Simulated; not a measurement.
Correlation energies of `C=[CH][GeH]([OH])[SH]` by basis set

Cartesian coordinates in Å:
```
C 1.058 -1.258 -0.949
C 0.927 -0.719 0.257
Ge -0.661 0.248 0.755
O -1.735 0.066 -0.654
S -0.257 2.403 1.136
H 1.957 -1.797 -1.237
H 0.270 -1.185 -1.692
H 1.729 -0.802 0.986
H -1.355 -0.239 2.039
H -2.422 0.737 -0.668
H 0.488 2.547 0.028
```

Charge 0, multiplicity 1. Correlated methods include outer-core shells of Ge, which these sets cover unevenly. Scalar relativity is left out up to krypton. The geometry is a stationary point of PBE0-D4/def2-TZVP. It is one conformer, not always the lowest. Frozen core, restricted reference, the Gaussian-basis code of the program.

```json
{"basis": "def2-SVP", "HF (Eh)": "-2626.51348", "MP2 corr.": "-0.81245", "CCSD corr.": "-0.85439", "(T)": "-0.02631", "CCSD(T) total": "-2627.39418"}
{"basis": "def2-TZVPP", "HF (Eh)": "-2627.10436", "MP2 corr.": "-0.99767", "CCSD corr.": "-1.03555", "(T)": "-0.04415", "CCSD(T) total": "-2628.18406"}
{"basis": "def2-QZVPP", "HF (Eh)": "-2627.16446", "MP2 corr.": "-1.31737", "CCSD corr.": "–", "(T)": "–", "CCSD(T) total": "–"}
```

Wall times of runs on this molecule (11 atoms): PBE0-D4/def2-SVP single point, 0.7 s; CCSD(T)/def2-SVP single point, 3.7 s; PBE0-D4/def2-TZVP relaxation, 20 s; CCSD(T)/def2-TZVPP single point, 92 s. They ran on 4 threads of AMD EPYC 9R45. The hosts were shared with other jobs. The program was a development build.
